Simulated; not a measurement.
Reaction (redistribution): `[CH3][Al]([CH3])[OH]` + `BC[SiH](C)F` → `B[CH2][Al]([CH3])[CH3]` + `C[SiH](O)F`

Calculated with an electronic-structure code (gas phase, PBE0-D4/def2-TZVP geometries, no zero-point term in ΔE). CCSD(T)/CBS is the MP2 limit (def2-TZVPP, def2-QZVPP) plus CCSD(T) − MP2 in def2-TZVPP, frozen cores. Functionals use def2-TZVPP. Each species was taken in one conformer, which may not be the lowest.

| level | ΔE (eV) |
| --- | --- |
| PBE | 0.09 |
| MP2/def2-QZVPP | 0.12 |

(1) What does CCSD(T)/CBS give? (Estimate.)

Largest T1 diagnostic among the species: 0.011.

Results:

(1) The program gave: +0.11 eV. The listed levels differ from it by -0.02, 0.01 eV.

CCSD(T)/CBS has its own doubt, a few kJ/mol and more with outer-core shells, so smaller differences from it don't rank the levels.

Wall times of runs on species here: CCSD(T)/def2-TZVPP single point (4 runs), 54 s to 16 min each. They ran on 2 to 4 threads of Arm Neoverse V1 (where recorded). Some shared hosts; development build.
